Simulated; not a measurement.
Ideal-gas functions of CBCl2NO, SMILES `O=C=NB(Cl)Cl` at 400 K and 1 bar, from a frequency run at PBE0-D4/def2-TZVP.

Molar mass 123.74 g/mol, point group Cs (symmetry number 1), electronic degeneracy 1, moments of inertia 152.73, 359.463, 512.193 u Å². Harmonic wavenumbers (cm⁻¹, unscaled): 57, 81, 248, 340, 495, 508, 646, 647, 971, 1067, 1604, 2411.

Use S(trans) = R[1.5 ln M + 2.5 ln T − 1.1517]; rotational temperatures θ = 24.2544 K / I; S(rot) = R[ln(√π/σ · √(T³/θAθBθC)) + 1.5]; for each mode x = 1.438777 ν̃/T, S = R[x/(eˣ − 1) − ln(1 − e⁻ˣ)] and H = RT x/(eˣ − 1); 1 cm⁻¹ = 0.0119627 kJ/mol; R = 8.31446 J/(mol·K).

**Question.** By hand: the entropy, in J/(mol·K).

**Answer.** Translation 175.1. Rotation: θ = 0.1588, 0.0675, 0.0474 K, giving 123.5. Vibration, mode by mode: 21.50, 18.60, 9.53, 7.14, 4.54, 4.37, 2.95, 2.95, 1.17, 0.88, 0.18, 0.01, in all 73.8. Electronic 0.0. Sum 372.4 J/(mol·K).

**Question.** By hand: H − E and G − E in kJ/mol, counted from the electronic energy.

**Answer.** Zero-point energy ½ × 9075 × 0.0119627 = 54.3; thermal vibration 14.4; translation, rotation and pV give 4 RT = 13.3. H − E = 82.0 kJ/mol, and G − E = 82.0 − 400 × 372.4/1000 = -67.0 kJ/mol.

Vibration gives 20 % of the entropy, 40.1 J/(mol·K) of it from the modes under 150 cm⁻¹: soft modes count most, and the harmonic formula is weakest for them. The sum counts one conformer and one mirror image; others add a mixing term.

Wall-clock times of runs on this molecule (6 atoms): PBE0-D4/def2-TZVP relaxation, 45 s; PBE0-D4/def2-TZVP vibrational analysis, 69 s. They ran on 4 threads of Arm Neoverse V2. The hosts were shared, and the program was a development build.
